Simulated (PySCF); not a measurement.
Someone meant to run TPSS/6-31G (PySCF) on C₂H₃F₃Si (SMILES C=C[Si](F)(F)F), singlet, geometry from GFN2-xTB.

Input for PySCF:
```python
from pyscf import gto, scf, dft

mol = gto.M(
    atom='''
C    -2.42964942    0.31265524   -0.42527370
C    -1.18973066    0.62929047   -0.77699086
Si    0.34516388   -0.02919981    0.04214430
F     1.30138063   -0.84636851   -0.92680907
F     1.28957514    1.09305988    0.64981174
F     0.05977453   -1.01525860    1.25165038
H    -2.63594221   -0.36823804    0.38403199
H    -3.28840563    0.72207772   -0.93282247
H    -1.04823881    1.32038863   -1.59951968
''',
    basis='6-31g',
    verbose=3,
)

mf = dft.RKS(mol)
mf.xc = 'tpss,lyp'
mf.kernel()
```

The log (banner, timings and long lists left out):

```
converged SCF energy = -667.202055615973
```

Task: Find the mistake and give the fix.

Result: The correlation part of another functional was typed. The run ends without an error, but with the wrong result: -667.20206 Eh against -667.07860 Eh for the correct input (-77.5 kcal/mol). Signs: functional in use tpss,lyp in place of tpss. Mend: 'tpss'.
```diff
 mf = dft.RKS(mol)
-mf.xc = 'tpss,lyp'
+mf.xc = 'tpss'
 mf.kernel()
```
